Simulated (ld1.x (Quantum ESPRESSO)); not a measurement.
# Cutoff test, Ra (Z = 88), PAW

Ra (Z = 88), PAW, made with ld1.x (Quantum ESPRESSO) 7.5 (PBE, scalar-relativistic). Core [Xe] 4f14 5d10, reference 6s2 6p6 6d0 7s1.75 7p0.25. Waves: 6s (bound): rcut 2.58, rcutus 3.24 bohr; 7s (bound): rcut 2.58, rcutus 3.24 bohr; 6p (bound): rcut 3.30, rcutus 3.80 bohr; 7p (bound): rcut 3.30, rcutus 3.80 bohr; 6d (bound, empty): rcut 4.90, rcutus 5.52 bohr; 6d channel at 0.35 Ry: rcut 4.90, rcutus 5.52 bohr. Local part: all-electron potential smoothed inside 4.54 bohr (lloc = -1). Core correction: a·sin(br)/r model core, default radius (ld1.x builds one for every PAW set, though the input has nlcc=.false.). Augmentation charge: BESSEL, radius 2.38 bohr.

The pseudo-atom Hamiltonian at the reference potential is diagonalised in spherical Bessel functions j_l(qr) that vanish at 20 bohr, with q² up to the cutoff. All-electron valence levels (Ry): 6s -2.5965, 7s -0.2560, 6p -1.2443, 7p -0.0865, 6d -0.1138.

**Question.** How do the lowest levels (Ry) of each channel move with the cutoff, and are there ghosts?

**Answer.**

```csv
cutoff (Ry),s #1,s #2,s #3,p #1,p #2,p #3,d #1,d #2,f #1,f #2,Σ f·Δε (mRy)
8,-2.5963,-0.2534,-0.0100,-1.2441,-0.0829,0.0411,-0.1138,0.0353,0.0717,0.1810,6.9
10,-2.5965,-0.2557,-0.0104,-1.2443,-0.0860,0.0395,-0.1138,0.0353,0.0717,0.1810,0.9
12,-2.5965,-0.2557,-0.0104,-1.2443,-0.0860,0.0395,-0.1138,0.0353,0.0717,0.1810,0.7
15,-2.5965,-0.2559,-0.0104,-1.2443,-0.0863,0.0394,-0.1138,0.0353,0.0717,0.1810,0.3
400,-2.5965,-0.2560,-0.0104,-1.2443,-0.0863,0.0394,-0.1138,0.0353,0.0717,0.1810,0.0
```

Result: no extra level below or beside the all-electron valence levels (s, p, d, f tested); 10 mRy is reached at 8 Ry and 1 mRy at 10 Ry.

Test run stopped at test 5 of 7 (negative rho), 4 before it not solved.

Time and hardware: the calculation behind this took 3.7 s of wall time on one thread (processor not recorded).
